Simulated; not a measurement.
Kohn–Sham single points on `C[O][W]([OH])([OH])([O]C)([O]C)[O]C`.

```yaml
crystal:
  periodic: [false, false, false]
  atoms:
    - {symbol: C, position_ang: [0.158181, 1.236995, -2.429463]}
    - {symbol: O, position_ang: [0.661712, 0.354566, -1.479591]}
    - {symbol: W, position_ang: [0.047452, -0.184545, 0.247008]}
    - {symbol: O, position_ang: [-0.619558, -0.816806, 1.946523]}
    - {symbol: O, position_ang: [-0.730880, 1.591689, 0.390445]}
    - {symbol: O, position_ang: [-1.656808, -0.622915, -0.430190]}
    - {symbol: C, position_ang: [-2.957472, -0.284640, -0.076004]}
    - {symbol: O, position_ang: [1.461349, 0.485144, 1.286475]}
    - {symbol: C, position_ang: [1.558821, 1.075805, 2.542051]}
    - {symbol: O, position_ang: [0.933264, -1.780336, -0.167352]}
    - {symbol: C, position_ang: [1.807166, -2.313390, -1.106155]}
    - {symbol: H, position_ang: [0.936786, 1.473268, -3.160997]}
    - {symbol: H, position_ang: [-0.689165, 0.779825, -2.955654]}
    - {symbol: H, position_ang: [-0.194548, 2.160845, -1.957252]}
    - {symbol: H, position_ang: [-1.486813, -1.213565, 2.036590]}
    - {symbol: H, position_ang: [-0.174019, 2.314862, 0.683159]}
    - {symbol: H, position_ang: [-3.030009, 0.791864, 0.110034]}
    - {symbol: H, position_ang: [-3.636076, -0.565585, -0.885537]}
    - {symbol: H, position_ang: [-3.273229, -0.820112, 0.830480]}
    - {symbol: H, position_ang: [0.959342, 0.513477, 3.265240]}
    - {symbol: H, position_ang: [2.606031, 1.083346, 2.854651]}
    - {symbol: H, position_ang: [1.196873, 2.112469, 2.519226]}
    - {symbol: H, position_ang: [1.456304, -3.303071, -1.413092]}
    - {symbol: H, position_ang: [2.806404, -2.413761, -0.669990]}
    - {symbol: H, position_ang: [1.858912, -1.655440, -1.980605]}
basis:
  gaussian: {orbitals: def2-TZVPP}
hamiltonian: {xc: {name: wB97M-V}}
output: {forces: true, orbitals: {seedname: orbitals}}
```

```sh
$ dft run in.yaml --threads 11 --pin off --events-out ev --progress --plain --max-ram 174080MiB --backend cuda --devices 0, --max-vram 75GiB
```

Shortened log:

```
Functional definition: wB97M-V
2792 factors; their error is unknown
686 factors; integrals over basis functions are off by at most 8.8e-6 eV
mean field evaluation 1: about -18466.8432 eV, gradient 1.1e2 eV
mean field evaluation 2: about -18436.9744 eV, gradient 1.8e2 eV
mean field evaluation 4: about -18487.8414 eV, gradient 6.2e0 eV
mean field evaluation 8: about -18487.9432 eV, gradient 2.9e-1 eV
mean field evaluation 16: about -18487.9323 eV, gradient 8.7e-4 eV
mean field -18487.93226548 eV, -679.4189791858 hartree, gradient 6.1e-5 eV, S^2 0.000000; 0 other end points of the search recorded, 0 dependent functions left out
reference -18487.93234179 eV, -679.4189819902 hartree; 50, 50 occupied and 512, 512 virtual orbitals, 2792 factors
Total energy: -18487.93234179 eV, -679.4189819902 hartree
Atom 0 at     0.158181     1.236995    -2.429463 Å, force    -0.173284     0.283316    -0.297945 eV/Å
Atom 1 at     0.661712     0.354566    -1.479591 Å, force     0.118562    -0.249792     0.296366 eV/Å
Atom 2 at     0.047452    -0.184545     0.247008 Å, force     0.089738    -0.094748    -0.087036 eV/Å
Atom 3 at    -0.619558    -0.816806     1.946523 Å, force    -0.043780    -0.010628    -0.009144 eV/Å
Atom 4 at    -0.730880     1.591689     0.390445 Å, force     0.018351     0.031962     0.013222 eV/Å
Atom 5 at    -1.656808    -0.622915    -0.430190 Å, force     0.413234    -0.066909    -0.059520 eV/Å
Atom 6 at    -2.957472    -0.284640    -0.076004 Å, force    -0.432615     0.113396     0.119605 eV/Å
Atom 7 at     1.461349     0.485144     1.286475 Å, force    -0.097364    -0.180518    -0.371931 eV/Å
Atom 8 at     1.558821     1.075805     2.542051 Å, force     0.026364     0.191984     0.414973 eV/Å
Atom 9 at     0.933264    -1.780336    -0.167352 Å, force    -0.287175     0.241866     0.286728 eV/Å
Atom 10 at     1.807166    -2.313390    -1.106155 Å, force     0.296991    -0.185937    -0.325645 eV/Å
Atom 11 at     0.936786     1.473268    -3.160997 Å, force    -0.076947    -0.018688     0.072105 eV/Å
Atom 12 at    -0.689165     0.779825    -2.955654 Å, force     0.071840     0.037580     0.053036 eV/Å
Atom 13 at    -0.194548     2.160845    -1.957252 Å, force     0.039669    -0.077491    -0.051068 eV/Å
Atom 14 at    -1.486813    -1.213565     2.036590 Å, force     0.029389     0.005322     0.000337 eV/Å
Atom 15 at    -0.174019     2.314862     0.683159 Å, force    -0.014507    -0.007986    -0.007515 eV/Å
Atom 16 at    -3.030009     0.791864     0.110034 Å, force    -0.002151    -0.096517    -0.019511 eV/Å
Atom 17 at    -3.636076    -0.565585    -0.885537 Å, force     0.060425     0.031643     0.077476 eV/Å
Atom 18 at    -3.273229    -0.820112     0.830480 Å, force     0.035228     0.047607    -0.078348 eV/Å
Atom 19 at     0.959342     0.513477     3.265240 Å, force     0.064298     0.056462    -0.060823 eV/Å
Atom 20 at     2.606031     1.083346     2.854651 Å, force    -0.103617     0.000231    -0.023495 eV/Å
Atom 21 at     1.196873     2.112469     2.519226 Å, force     0.028215    -0.093896    -0.004057 eV/Å
Atom 22 at     1.456304    -3.303071    -1.413092 Å, force     0.034876     0.098882     0.027402 eV/Å
Atom 23 at     2.806404    -2.413761    -0.669990 Å, force    -0.097001     0.013664    -0.042940 eV/Å
Atom 24 at     1.858912    -1.655440    -1.980605 Å, force     0.001261    -0.070806     0.077732 eV/Å
Dipole moment:    -0.099419     0.146645    -0.023987 e Å
```

Hardware: 11 threads of an AMD EPYC 7R13 on a shared host and a whole NVIDIA H100 80 GB. Wall time 5.5 s, peak host memory 1.7 GiB.

The same input with `hamiltonian: {xc: {name: BHLYP}, dispersion: d4}` and no forces (abridged; 2.9 s):

```
Functional definition: BHLYP
mean field evaluation 16: about -18483.5098 eV, gradient 9.4e-4 eV
mean field -18483.50975263 eV, -679.2564548363 hartree, gradient 6.1e-5 eV, S^2 0.000000
Total energy: -18484.38304311 eV, -679.2885476696 hartree
```

The same input with `hamiltonian: {xc: {name: revPBE}, dispersion: d4}` and no forces (abridged; 4.5 s):

```
Functional definition: revPBE
mean field evaluation 16: about -18493.3741 eV, gradient 6.4e-2 eV
mean field -18493.37410436 eV, -679.6189630762 hartree, gradient 7.2e-5 eV, S^2 0.000000
Total energy: -18495.36215642 eV, -679.6920226415 hartree
```

The same input with `hamiltonian: {xc: {name: BLYP}, dispersion: d4}` and no forces (abridged; 3.7 s):

```
Functional definition: BLYP
mean field evaluation 16: about -18492.4852 eV, gradient 7.4e-2 eV
mean field -18492.48519792 eV, -679.5862963667 hartree, gradient 8.0e-5 eV, S^2 0.000000
Total energy: -18493.96912046 eV, -679.6408295143 hartree
```

Changing it to `hamiltonian: {xc: r2scan, dispersion: d4}` (abridged; 3.9 s):

```
Functional definition: r2SCAN
mean field evaluation 16: about -18489.7948 eV, gradient 4.7e-3 eV
mean field -18489.79476361 eV, -679.4874247296 hartree, gradient 8.6e-5 eV, S^2 0.000000
Total energy: -18489.99257162 eV, -679.4946940401 hartree
Atom 0 force    -0.082339     0.167464    -0.203284 eV/Å
Atom 1 force     0.190676    -0.065781    -0.113060 eV/Å
Atom 2 force    -0.017375     0.022235     0.055731 eV/Å
Atom 3 force    -0.070134    -0.072671     0.258919 eV/Å
Atom 4 force    -0.152853     0.206805     0.015230 eV/Å
Atom 5 force    -0.058497    -0.125195    -0.210180 eV/Å
Atom 6 force    -0.253765     0.063218     0.063881 eV/Å
Atom 7 force     0.255141     0.000189    -0.033061 eV/Å
Atom 8 force     0.019433     0.109394     0.234551 eV/Å
Atom 9 force     0.025859    -0.229554     0.079868 eV/Å
Atom 10 force     0.172656    -0.116851    -0.169875 eV/Å
Atom 11 force    -0.013449    -0.001079     0.000265 eV/Å
Atom 12 force    -0.002524     0.001211     0.001088 eV/Å
Atom 13 force     0.000138     0.004208     0.005609 eV/Å
Atom 14 force    -0.055868    -0.022749     0.004232 eV/Å
Atom 15 force     0.045894     0.048772     0.006959 eV/Å
Atom 16 force    -0.002154    -0.003875    -0.000482 eV/Å
Atom 17 force     0.000989     0.001688     0.006880 eV/Å
Atom 18 force     0.001488    -0.002085     0.009499 eV/Å
Atom 19 force     0.004950     0.005029    -0.002281 eV/Å
Atom 20 force    -0.009271     0.003789     0.000536 eV/Å
Atom 21 force    -0.005971     0.005785    -0.000582 eV/Å
Atom 22 force     0.008752     0.005413    -0.000117 eV/Å
Atom 23 force    -0.001377    -0.003711    -0.008544 eV/Å
Atom 24 force    -0.000397    -0.001650    -0.001783 eV/Å
Dipole moment:    -0.093846     0.140322    -0.031135 e Å
```

With the line `hamiltonian: {xc: {name: PBE-QIDH}}` and no forces (abridged; 4.7 s):

```
Functional definition: PBE-QIDH
mean field evaluation 16: about -18445.5710 eV, gradient 2.0e-3 eV
mean field -18445.57095775 eV, -677.8622298404 hartree, gradient 4.6e-6 eV, S^2 0.000000
10 core orbitals not correlated: weight in the atoms' cores, before any rotation towards them, 1.000 or more for the frozen orbitals, at most 0.000 for the correlated occupied ones
second order -82.39140002 eV of doubles, -0.00000000 eV of singles
Total energy: -18473.03477763 eV, -678.8715066052 hartree
```
